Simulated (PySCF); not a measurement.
dilithium (Li$_{2}$), singlet, at a GFN2-xTB geometry (such geometries of metal compounds can be far from the true shape), atoms displaced at random by about 0.03 Å a coordinate.

Input for PySCF:
```python
from pyscf import gto, scf, dft

mol = gto.Mole()
mol.atom = '''
    Li    0.005016    0.013588   -1.107186
    Li   -0.004793    0.019362    1.144134
'''
mol.basis = 'sto-3g'
mol.charge = 0
mol.spin = 0
mol.verbose = 4
mol.build()

mf = dft.RKS(mol)
mf.xc = 'pbe0'
mf.kernel()
g = mf.nuc_grad_method()
grad = g.kernel()
```

Task: What does this run give for the dipole moment, HOMO-LUMO gap, nuclear repulsion energy, Mulliken (on the basis functions themselves) charges in atom order, total energy, number of basis functions?

Result: 
dipole moment: 0.00 D
HOMO-LUMO gap: 3.08 eV
nuclear repulsion energy: 2.1154 Eh
Mulliken (on the basis functions themselves) charges in atom order: Li1 0.00, Li2 0.00
total energy: -14.720716 Ha
number of basis functions: 10
